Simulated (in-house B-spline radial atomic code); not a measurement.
Ionising Th with different functionals

Computed with a radial B-spline atomic code at the basis-set limit: four-component Dirac-Coulomb Hamiltonian, Fermi nucleus of rms radius 5.7848 fm, spin-restricted, spherical fractional occupations for the functionals. The ionisation energy is the difference of two self-consistent energies, [Rn] 6d2 7s2 → [Rn] 6d1 7s2, without Breit or QED terms; ε is the level of the shell that loses the electron (mean over j). The electron is taken from both j subshells in proportion to 2j + 1, so the result is a j average, not the step between ground levels.

Hybrids are left out here: with spherical fractional occupations of an open shell their exact exchange keeps a self-interaction that integer-occupation calculations don't have.

| method | rung | ΔSCF (eV) | -ε(6d) (eV) |
| --- | --- | --- | --- |
| LDA VWN5 | LDA | 6.34 | 3.22 |
| relativistic LDA | LDA | 6.37 | 3.24 |
| LDA PW92 | LDA | ? | ? |
| LDA exchange-only | LDA | 5.29 | 2.26 |
| PBE | GGA | 6.19 | 3.09 |
| PBEsol | GGA | 6.22 | 3.11 |
| BLYP | GGA | ? | ? |
| RPBE | GGA | 6.15 | 3.06 |
| PW91 | GGA | 6.24 | 3.13 |
| BP86 | GGA | 6.32 | 3.21 |
| AM05 | GGA | 6.17 | 3.05 |
| OLYP | GGA | 5.99 | 2.87 |

Problem. What does BLYP give?

Solution. ΔSCF 6.00 eV, and -ε(6d) = 2.90 eV.

Problem. What does LDA PW92 give?

Solution. ΔSCF 6.34 eV, and -ε(6d) = 3.22 eV.

Problem. How do they compare with the NIST value?

Solution. NIST lists 6.307 eV (measured, ground level to ground level). Errors run from -1.02 to +0.06 eV; BP86 is closest (+0.01 eV), but part of that can be cancellation, since the calculations leave out Breit-QED terms, spin polarisation, the choice among j levels, multiplet and fine-structure energies.

Time and hardware: 12 timed runs behind this needed 2.7 to 3.4 s of wall time each (median 2.9 s), on one thread (processor not recorded).
